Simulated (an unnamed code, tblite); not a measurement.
Cost and result up the ladder for TaS(NMe2)3 (C₆H₁₈N₃STa) (29 atoms). Total charge 0; singlet. Geometry: PBE-D4/def2-SVP.

```xyz
29

Ta    0.393    0.701    0.399
S     1.361    2.432    1.370
N     1.355   -1.002    0.835
C     1.272   -2.160   -0.038
C     2.251   -1.209    1.964
H     2.268   -2.431   -0.463
H     0.590   -1.974   -0.894
H     0.889   -3.057    0.506
H     2.300   -0.301    2.593
H     1.907   -2.059    2.600
H     3.287   -1.448    1.622
N     0.386    0.908   -1.593
C    -0.599    0.234   -2.421
C     1.274    1.769   -2.361
H    -1.247    0.961   -2.968
H    -1.269   -0.407   -1.811
H    -0.115   -0.419   -3.187
H     1.996    2.277   -1.694
H     1.849    1.184   -3.118
H     0.703    2.554   -2.913
N    -1.509    0.506    1.000
C    -2.328    1.565    1.573
C    -2.191   -0.775    0.958
H    -3.255    1.726    0.974
H    -1.765    2.517    1.607
H    -2.646    1.314    2.614
H    -1.545   -1.565    0.523
H    -2.490   -1.118    1.978
H    -3.121   -0.725    0.342
```

The unnamed code on 2 threads of AMD EPYC 7R13 on a shared host and a share (18 GiB) of an NVIDIA H100 80GB HBM3; xTB runs through tblite. Times are rough, summed over both states, and most runs start from the orbitals of an earlier one. PBE0-D4/def2-TZVP serves as the yardstick here, not as an exact answer. The other state is a doublet.

In the def2 sets Ta takes a core potential; there is no spin–orbit coupling. The xTB rows come from tblite. Single mean-field runs in def2-TZVP are fitted with def2-universal-jkfit.

Raw xTB energies of ions are shifted by several eV.

```json
{"level": "GFN2-xTB", "functions": "72", "wall time": "-", "vertical IE (eV)": "11.67", "difference from PBE0-D4/def2-TZVP (eV)": "4.16"}
{"level": "GFN1-xTB", "functions": "90", "wall time": "-", "vertical IE (eV)": "12.11", "difference from PBE0-D4/def2-TZVP (eV)": "4.60"}
{"level": "PBE0-D4/def2-TZVP (with forces)", "functions": "464", "wall time": "20 s", "vertical IE (eV)": "7.51", "difference from PBE0-D4/def2-TZVP (eV)": "0.00"}
{"level": "PBE-D4/def2-TZVP (with forces)", "functions": "464", "wall time": "22 s", "vertical IE (eV)": "7.13", "difference from PBE0-D4/def2-TZVP (eV)": "-0.38"}
{"level": "B97M-V/def2-TZVP", "functions": "464", "wall time": "37 s", "vertical IE (eV)": "7.36", "difference from PBE0-D4/def2-TZVP (eV)": "-0.15"}
```
